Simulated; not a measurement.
One composition, many first guesses: SeH2. Multiplicity 1 throughout.

Method: frozen-core MP2/def2-TZVP, restricted as run.

|  | start | first stationary point | final structure | point group | ΔE (kcal/mol) |
|---|---|---|---|---|---|
| A | bent 90 | minimum | same bonds, bent, 92° | C2v | 0.0 |
| B | bent 150 | minimum | same bonds, bent, 92° | C2v | 0.0 |
| C | linear | saddle of order 2 (D∞h; linear; against the end: sorted bond angles differing by up to 88°) | same bonds, bent, 92° | C2v | 0.0 |
| D | bent 120 | minimum | same bonds, bent, 92° | C2v | 0.0 |

A symmetric start tends to keep its symmetry and may stop on a saddle point; such points were followed down their imaginary modes. ΔE is the electronic energy of the final structure above the lowest one found. Bonds are judged by distance (1.2 times the sum of covalent radii, 1.32 for bridging hydrogen, 1.5 where pieces are held stiffly; atoms across a flat four-ring of two O, N, S or halogen bridges, and doubly bridged s-block atoms, are not joined). A few starts can't show that the lowest structure is among them.
